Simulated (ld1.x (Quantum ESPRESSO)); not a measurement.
# Transferability test, TM potential for polonium (Po)

```
Element                 : polonium
Generator               : ld1.x (Quantum ESPRESSO) 7.5
Type                    : norm-conserving Troullier–Martins (Kleinman–Bylander form)
Functional              : PBEsol
Relativity              : fully relativistic
Frozen core             : [Xe] 4f14 5d10
Valence charge          : 6
Reference configuration : 6s2 6p4
Partial waves           : 6p (bound): rc 2.10 bohr; 6d channel at -0.15 Ry: rc 1.85 bohr; 6s (bound): rc 1.50 bohr
Local potential         : the s channel
Core correction         : a·sin(br)/r model core inside 1.55 bohr
```

Open shells are filled in proportion to 2j + 1 (rel_dist='average').

Energies are relative to the spin-unpolarised reference configuration 6s2 6p4; without spin polarisation the order of configurations can differ from experiment.

**Question.** Give the all-electron excitation energy and the error of the potential for: 6s2 6p3; 6s2 6p2; 6s2 6p1; 6s1 6p5; 6s2 6p4.3; 6s1 6p4; 6s0 6p6.

**Answer.**

```tsv
valence configuration	charge	ΔE all-electron (eV)	error AE − PS (meV)
6s2 6p3	+1	9.425	-5.6
6s2 6p2	+2	26.678	-41
6s2 6p1	+3	52.484	-151
6s1 6p5	0	11.202	-31
6s2 6p4.3	-0.3	-1.445	-0.1
6s1 6p4	+1	21.323	-52
6s0 6p6	0	22.713	-134
```

Levels in the configuration 6s2 6p1:

| level | all-electron (eV) | pseudo (eV) |
| --- | --- | --- |
| 6s j=1/2 | -43.683 | -43.919 |
| 6p j=1/2 | -32.742 | -32.926 |
| 6p j=3/2 | -29.044 | -29.205 |

Note: ghost states, extra bound levels that the all-electron valence spectrum of the same l lacks: d3/2 at -43.5 eV, d5/2 at -37.8 eV. A true bound ghost makes a file unfit for plane-wave use.

Timing: the run behind this took 2.1 s of wall time on one thread (processor not recorded).
